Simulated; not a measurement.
Values are calculated unless marked as measured or tabulated.
Q: No V, configuration [Xe] 4f14 5d10 5f12 6s1 6p6 6f1 (not the ground configuration). Level of theory: scalar-relativistic Kohn-Sham, PBE, spin-polarised, spherical densities, point nucleus; open shells are filled with parallel spins first (spin-orbit coupling, left out, can overturn this in heavy ions) (a radial shooting solver on a logarithmic mesh with Libxc functionals). Some entries of the table are withheld. Estimate them.

orbital,occ.,eigenvalue (hartree),<r^2> (bohr^2),<1/r> (bohr^-1)
1s up,1,-5532.101,0.0001914,151.4
1s down,1,-5532.097,0.0001914,151.4
2s up,1,-1079.537,0.002822,35.68
2s down,1,-1079.534,0.002822,35.68
2p up,3,-856.7747,0.002707,27.63
2p down,3,-856.7721,0.002707,27.63
3s up,1,-282.7130,0.01817,12.96
3s down,1,-282.6981,0.01817,12.96
3p up,3,-222.3872,0.02052,10.75
3p down,3,-222.3713,0.02052,10.75
3d up,5,-178.8930,0.01727,9.831
3d down,5,-178.8799,0.01727,9.832
4s up,1,-77.69141,0.08211,5.675
4s down,1,-77.68008,0.08211,5.674
4p up,3,-58.11274,0.09939,4.814
4p down,3,-58.10253,0.09938,4.814
4d up,5,-41.53531,0.1073,4.337
4d down,5,-41.52381,0.1073,4.337
4f up,7,-24.99045,0.1005,3.996
4f down,7,-24.97446,0.1005,3.997
5s up,1,-19.66066,0.3314,2.636
5s down,1,-19.61820,0.3310,2.638
5p up,3,-13.35417,0.4321,2.219
5p down,3,-13.30148,0.4312,2.222
5d up,5,-7.61315,0.5760,1.872
5d down,5,-7.55022,0.5744,1.875
6s up,1,-4.41837,1.507,1.148
6s down,0,-4.34385,1.516,1.145
6p up,3,-2.85012,2.280,0.9072
6p down,3,-2.79066,2.305,0.9008
5f up,7,(1),1.078,1.369
5f down,5,(2),1.085,1.369
6d up,0,-1.51928,4.323,0.6462
6d down,0,-1.47812,4.346,0.6417
7s up,0,(3),7.276,0.4987
7s down,0,(4),7.176,0.5020
6f up,1,-0.69737,(5),0.3469

A: 
(1) 5f up eigenvalue (hartree): -2.34570
(2) 5f down eigenvalue (hartree): -2.27455
(3) 7s up eigenvalue (hartree): -1.44436
(4) 7s down eigenvalue (hartree): -1.40561
(5) 6f up <r^2> (bohr^2): 14.07

Cost: the run behind this needed 0.43 s (wall time) on one thread (processor not recorded).
